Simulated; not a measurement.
The numbers below are computed, except where a source is named.
Ionisation of the neptunium ion Np11+, [Hg] 6p2, to [Hg] 6p1 as the strength of local exchange is varied. Level of theory: scalar-relativistic Kohn-Sham, Slater X-alpha exchange (alpha = 2/3 is LDA exchange), no correlation, spin-polarised, spherical densities, finite nucleus; open shells are filled with parallel spins first (spin-orbit coupling, left out, can overturn this in heavy ions); Fermi nuclear charge, rms radius 5.7436 fm (a radial shooting solver on a logarithmic mesh with Libxc functionals).

alpha,E(Np11+) (hartree),exchange (hartree),IE (eV),-e of the level emptied (eV),<r> of it (bohr)
0.563,-28624.8250,-380.0754,166.50,159.10 (6p),1.474
0.667,-28695.6958,-451.3266,169.39,162.03 (6p),1.461
0.668,-28696.3781,-452.0133,169.42,162.06 (6p),1.461
0.705,-28721.6319,-477.4418,170.45,163.11 (6p),1.457
0.761,-28759.8935,-516.0064,172.02,164.70 (6p),1.450
0.799,-28785.8839,-542.2288,173.09,165.79 (6p),1.445
0.86,-28827.6511,-584.4136,174.82,167.54 (6p),1.438

NIST Atomic Spectra Database: 179 +/- 2.5 eV (theoretical). The central value is not met in this range of alpha. Open shells are spherical and high-spin; term and fine-structure splittings are not resolved. Spin-orbit splitting is averaged out at the scalar-relativistic level.

Cost: 14 timed runs behind this took 0.36 to 0.38 s of wall time each (median 0.37 s), on one thread (processor not recorded).
